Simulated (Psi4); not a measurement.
## Nuclear repulsion and electron count by hand

System: CHCl2, doublet, at a GFN2-xTB geometry. Level: SVWN/aug-cc-pVDZ in Psi4 1.11. Sums are taken with unrounded values, so a last digit can differ.

Coordinates (Å):

```
atom         x         y         z
----  --------  --------  --------
C1     0.14277  -0.00896   0.68359
Cl2   -0.04722   1.45621  -0.14608
Cl3   -0.05345  -1.45183  -0.18291
H4     0.85478  -0.02071   1.49121
```

Task: Work out the nuclear repulsion energy and the numbers of alpha and beta electrons.

Result: In atomic units each pair adds Z_i Z_j / r_ij, with r in bohr (1 bohr = 0.529177 Å).
| pair | r (Å) | r (bohr) | Z_i Z_j | term (Eh) |
|---|---|---|---|---|
| C1-Cl2 | 1.6945 | 3.2021 | 102 | 31.8545 |
| C1-Cl3 | 1.6945 | 3.2021 | 102 | 31.8545 |
| C1-H4 | 1.0767 | 2.0347 | 6 | 2.9488 |
| Cl2-Cl3 | 2.9083 | 5.4958 | 289 | 52.5851 |
| Cl2-H4 | 2.3824 | 4.5020 | 17 | 3.7761 |
| Cl3-H4 | 2.3824 | 4.5020 | 17 | 3.7761 |
The sum is 126.7951 Eh; Psi4 gives 126.7951 Eh. The atomic numbers add up to 41, so at charge +0 there are 41 electrons; multiplicity 2 means 1 unpaired, so 21 alpha and 20 beta.
